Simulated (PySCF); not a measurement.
**How methods differ on the excitation energy of At**

At [Xe] 4f14 5d10 6s2 6p5 (2P) → At [Xe] 4f14 5d10 6s2 6p4 7s1, s spin flipped, as a difference of total energies. Computed with PySCF 2.14 in aug-cc-pwCVTZ-PP with ECP60MDF, with a scalar-relativistic core potential. Correlated levels: valence: 5s2 5p6 5d10 frozen; valence and next inner shell: nothing frozen outside the core potential. The calculations carry no spin-orbit coupling.

```
                                method  excitation energy (eV)
                                   UHF                   6.023
                                   LDA                   6.522
                                   PBE                   6.383
                                  PBE0                   6.479
                                r2SCAN                   6.389
                               wB97X-V                   6.707
                               LC-wPBE                   6.634
                                 M06-L                   6.356
                                   M06                   6.069
                         MP2 (valence)                   6.370
                     SCS-MP2 (valence)                   6.397
    MP2 (valence and next inner shell)                   6.437
SCS-MP2 (valence and next inner shell)                   6.424
```

Question: How much does correlation contribute at MP2 (valence and next inner shell)?

Answer: 6.437 − (6.023) = 0.414 eV, measured against UHF.

Spin-orbit coupling is strong in these open shells (close to jj coupling). The scalar numbers leave it out and a first-order estimate fails, so it can dominate the gap to the real levels.

The upper determinant mixes two multiplicities, so it lies between the two terms.

The promoted electron is Rydberg-like, and one or two diffuse shells describe it only roughly, which tends to raise the upper state.
